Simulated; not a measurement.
Results of a calculation; reference values are marked as such.
Neutral dubnium, 105 electrons, occupied as [Rn] 5f14 6d3 7s1 7p1 (not the ground configuration).

Level of theory: non-relativistic Kohn-Sham, MS2 meta-GGA, spin-polarised, spherical densities, point nucleus; open shells are filled with parallel spins first (spin-orbit coupling, left out, can overturn this in heavy ions); meta-GGA in the generalised Kohn-Sham scheme; relativity is left out, which matters for an element this heavy (a radial shooting solver on a logarithmic mesh with Libxc functionals).

Energy parts (eV):
total: -955900.64
kinetic: 955731.39
electron-nucleus: -2268010.54
Hartree: 371062.48
exchange-correlation: -14683.97

Orbitals (lengths in bohr, moments of r in powers of bohr; r(max) is where P^2 peaks; r(90%) holds 90 % of the orbital's charge):
orbital,occ.,eigenvalue (eV),r(90%),<r>,<r^4>,r(max)
1s up,1,-132252.1,0.0256,0.01439,1.922e-07,0.009558
1s down,1,-132252.1,0.0256,0.01439,1.922e-07,0.009558
2s up,1,-23563.65,0.0916,0.05990,0.00002941,0.05150
2s down,1,-23563.59,0.0916,0.05990,0.00002941,0.05150
2p up,3,-22891.51,0.0812,0.05045,0.00001811,0.03982
2p down,3,-22891.46,0.0812,0.05045,0.00001811,0.03982
3s up,1,-6202.261,0.215,0.1476,0.0009081,0.1381
3s down,1,-6202.254,0.215,0.1476,0.0009081,0.1381
3p up,3,-5864.416,0.207,0.1396,0.0007780,0.1290
3p down,3,-5864.408,0.207,0.1396,0.0007780,0.1290
3d up,5,-5237.671,0.185,0.1203,0.0004829,0.1000
3d down,5,-5237.635,0.185,0.1203,0.0004829,0.1000
4s up,1,-1679.308,0.436,0.3075,0.01586,0.2957
4s down,1,-1679.282,0.436,0.3075,0.01586,0.2957
4p up,3,-1515.740,0.437,0.3051,0.01589,0.2915
4p down,3,-1515.703,0.437,0.3051,0.01589,0.2915
4d up,5,-1210.476,0.436,0.2973,0.01543,0.2777
4d down,5,-1210.418,0.436,0.2973,0.01543,0.2777
4f up,7,-782.5634,0.421,0.2770,0.01321,0.2298
4f down,7,-782.5041,0.421,0.2770,0.01320,0.2298
5s up,1,-380.6203,0.861,0.6134,0.2443,0.5885
5s down,1,-380.5185,0.861,0.6134,0.2443,0.5886
5p up,3,-311.7329,0.894,0.6319,0.2824,0.6002
5p down,3,-311.6341,0.894,0.6319,0.2822,0.6003
5d up,5,-188.5321,0.981,0.6794,0.4047,0.6266
5d down,5,-188.4173,0.980,0.6792,0.4036,0.6267
5f up,7,-37.9465,1.31,0.8490,1.330,0.6968
5f down,7,-37.6311,1.30,0.8445,1.280,0.6965
6s up,1,-53.9975,1.95,1.374,6.399,1.246
6s down,1,-52.7485,1.94,1.365,6.191,1.241
6p up,3,-34.4566,2.21,1.531,10.43,1.352
6p down,3,-32.9259,2.18,1.515,9.931,1.344
6d up,3,-6.9729,3.51,2.263,67.14,1.758
6d down,0,-4.6991,3.40,2.204,58.67,1.717
7s up,1,-5.3852,5.51,3.778,397.7,3.260
7p up,1,-2.3241,7.26,4.872,1203,4.075

The highest occupied level is 7p up at -2.324 eV. The configuration is held as typed, so some empty levels lie below it. The spin density at the nucleus is 12.03 e/bohr^3 (1s 0.00, 2s -0.08, 3s -0.15, 4s 0.08, 5s 0.46, 6s -2.86, 7s 14.60). The electron density at the nucleus is 8.394e+05 e/bohr^3. Summed over all electrons, <r^2> = 105.2 bohr^2, which gives a Langevin (diamagnetic) susceptibility term of -83.3 x 10^-6 cm^3/mol. Virial ratio -V/T = 2.00018. The density falls to 0.001 e/bohr^3 at r = 5.30 bohr. Spin moment in Bohr magnetons: 5.

Run time: the calculation behind this needed 0.24 s on one thread (processor not recorded).
